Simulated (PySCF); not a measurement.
A survey of $^{19}$F NMR shifts

Fast rotation and ring inversion assumed for equivalent nuclei, non-relativistic, a single conformation, no solvent. GFN2-xTB structure; shielding tensors at PBE0/pcSseg-1 (GIAO); PySCF.

Shieldings were converted by a linear fit to measured shifts: $^{19}$F (scatter 6.0 ppm rms, 7.0 ppm with the 5 outliers that the fit left out vs CFCl3, solution or neat liquid, with a term for F on sp3 carbon). A few per cent of atoms miss by over 2 rms, more outside the fitted compound classes.

**Question.** Give the $^{19}$F shifts of `C/C=C\C=C\CF`, `C=C1[C@@H](C)[C@@H]1CF`, `C=C/C(C)=C\CF`.

**Answer.** 
```
              compound                environment  δ (ppm)
          C/C=C\C=C\CF  fluorine on an sp3 carbon   -229.6
C=C1[C@@H](C)[C@@H]1CF  fluorine on an sp3 carbon   -211.3
         C=C/C(C)=C\CF  fluorine on an sp3 carbon   -228.7
```

**Question.** Order these by $^{19}$F shift, lowest first.
A. FC(F)(Cl)C#CCCl
B. C/C=C\C=C\CF
C. FC1=CCCCC1
D. C=C/C=C/CCF

**Answer.** B (-229.6 ppm, fluorine on an sp3 carbon), D (-216.7 ppm, fluorine on an sp3 carbon), C (-96.4 ppm, vinylic fluorine), A (-36.9 ppm, fluorine of a CF2 group).

Run times: 7 timed runs behind this (PBE0/pcSseg-1 NMR shielding; inputs of 10 to 16 atoms) took 11 to 21 s of wall time each (median 19 s), on one thread of various AMD EPYC and Arm Neoverse processors (where recorded). Some hosts were shared with other jobs.
